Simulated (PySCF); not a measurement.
A species of formula C9H10 has this rotational fingerprint, computed with PBE0-D3(BJ)/def2-SVP geometry optimisation, gas phase (PySCF):

* Rotational constants: A = 4245, B = 1107, C = 943.3 MHz
* Dipole components: |μa| = 0.52 D, |μb| = 0.08 D, |μc| = 0.00 D
* Inertial defect: -39.68 u·Å²
* κ: -0.90

**Question.** Which structure is it? (One computed conformer of each.)
A. `[CH:1]#[C:2][C:3]#[C:4][CH2:5][C:6](=[CH2:7])[CH2:8][CH3:9]` with C4–C5–C6–C7 130°, C5–C6–C8–C9 -57°
B. `[cH:1]1[cH:2][cH:3][c:4]([CH:5]2[CH2:6][CH2:7]2)[cH:8][cH:9]1` with C3–C4–C5–C6 -144°
C. `[CH:1]#[C:2][C:3]#[C:4][C@@H:5]([CH:6]=[CH2:7])[CH2:8][CH3:9]` with C4–C5–C6–C7 -119°, C4–C5–C8–C9 173°
D. `[CH2:1]=[CH:2][c:3]1[cH:4][cH:5][cH:6][c:7]([CH3:8])[cH:9]1` with C1–C2–C3–C4 0° (3-methylstyrene)
E. `[CH:1]#[C:2]/[CH:3]=[CH:4]\[C:5]([CH:6]=[CH2:7])=[CH:8]/[CH3:9]` with C3–C4–C5–C6 11°, C4–C5–C6–C7 -140°
F. `[CH2:1]=[CH:2]/[CH:3]=[CH:4]/[C:5](=[CH2:6])[C:7]#[C:8][CH3:9]` with C1–C2–C3–C4 180°, C3–C4–C5–C6 180°

**Answer.** B. It is c1ccc(C2CC2)cc1, a near-prolate asymmetric top, point group Cs. The candidates at the same level (rigid rotor, commonest isotopes):

```json
{"SMILES": "C#CC#CCC(=C)CC", "A (MHz)": "3001", "B (MHz)": "743.1", "C (MHz)": "658.0", "μa (D)": "0.85", "μb (D)": "0.26", "μc (D)": "0.24", "Δ (u·Å²)": "-80.41", "point group": "C1", "rotor": "near-prolate asymmetric top"}
{"SMILES": "C#C/C=C\\C(C=C)=C/C", "A (MHz)": "2556", "B (MHz)": "1087", "C (MHz)": "781.3", "μa (D)": "1.17", "μb (D)": "0.20", "μc (D)": "0.05", "Δ (u·Å²)": "-15.77", "point group": "C1", "rotor": "asymmetric top"}
{"SMILES": "C=C/C=C/C(=C)C#CC", "A (MHz)": "2037", "B (MHz)": "874.0", "C (MHz)": "613.9", "μa (D)": "0.46", "μb (D)": "0.67", "μc (D)": "0.00", "Δ (u·Å²)": "-3.19", "point group": "–", "rotor": "asymmetric top"}
{"SMILES": "C=Cc1cccc(C)c1", "A (MHz)": "3527", "B (MHz)": "1124", "C (MHz)": "857.1", "μa (D)": "0.56", "μb (D)": "0.13", "μc (D)": "0.01", "Δ (u·Å²)": "-3.16", "point group": "near Cs", "rotor": "asymmetric top"}
{"SMILES": "c1ccc(C2CC2)cc1", "A (MHz)": "4245", "B (MHz)": "1107", "C (MHz)": "943.3", "μa (D)": "0.52", "μb (D)": "0.08", "μc (D)": "0.00", "Δ (u·Å²)": "-39.68", "point group": "Cs", "rotor": "near-prolate asymmetric top"}
{"SMILES": "C#CC#C[C@@H](C=C)CC", "A (MHz)": "3091", "B (MHz)": "713.5", "C (MHz)": "599.1", "μa (D)": "1.21", "μb (D)": "0.20", "μc (D)": "0.04", "Δ (u·Å²)": "-28.24", "point group": "C1", "rotor": "near-prolate asymmetric top"}
```

`C#CC#C[C@@H](C=C)CC` has C 36 % too low; `C=Cc1cccc(C)c1` has A 17 % too low; `C#CC#CCC(=C)CC` has B 33 % too low; `C#C/C=C\C(C=C)=C/C` has A 40 % too low; `C=C/C=C/C(=C)C#CC` has A 52 % too low. In the right answer the mirror of this Cs structure is the ab plane, so μc vanishes by symmetry. No structure here is proved a minimum.

Run times: 6 timed runs behind this (PBE0-D3(BJ)/def2-SVP geometry optimisation; inputs of 19 atoms) took 50 s to 7 min of wall time each (median 2 min), on one thread of various Arm Neoverse and Intel Xeon processors (where recorded). Some hosts were shared with other jobs, which can slow a run.
